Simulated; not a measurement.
C₄H₅F₃ (`FC1CC(F)(F)C1`) at its PBE0-D4/def2-TZVP geometry, where that method's forces vanish. Charge 0, multiplicity 1.

```xyz
12

F    -1.1318    1.6777    0.9664
C    -0.4297    0.5057    0.8491
C    -0.9595   -0.4750   -0.2074
C     0.4873   -0.6580   -0.6522
F     1.0519   -1.7722   -0.1160
F     0.7236   -0.7021   -1.9793
C     0.9001    0.6095    0.0877
H    -0.3329    0.0689    1.8444
H    -1.5247    0.0639   -0.9689
H    -1.4974   -1.3635    0.1174
H     1.8336    0.5791    0.6461
H     0.8795    1.4659   -0.5874
```

Task: What forces (eV/Å) does r2SCAN-D4/def2-TZVPP give on these atoms in the Gaussian-basis code of the program? (Estimate.)

Result: the program gave:
```
F1  -0.182  0.305  0.024
C2   0.116 -0.241  0.155
C3  -0.250 -0.114 -0.087
C4  -0.147  0.219  0.122
F5   0.157 -0.313  0.161
F6   0.074 -0.023 -0.383
C7   0.234  0.168 -0.011
H8  -0.001 -0.002  0.013
H9   0.007 -0.001  0.008
H10 -0.006  0.002 -0.005
H11  0.002  0.007 -0.004
H12 -0.004 -0.007  0.006
```

Wall times of runs on this molecule (12 atoms): PBE0-D4/def2-TZVPP single point, 3.9 s; PBE0-D4/def2-TZVP vibrational analysis, 4.2 min. They ran on 4 threads of Intel Xeon Platinum 8259CL. The hosts were shared with other jobs. The program was a development build.
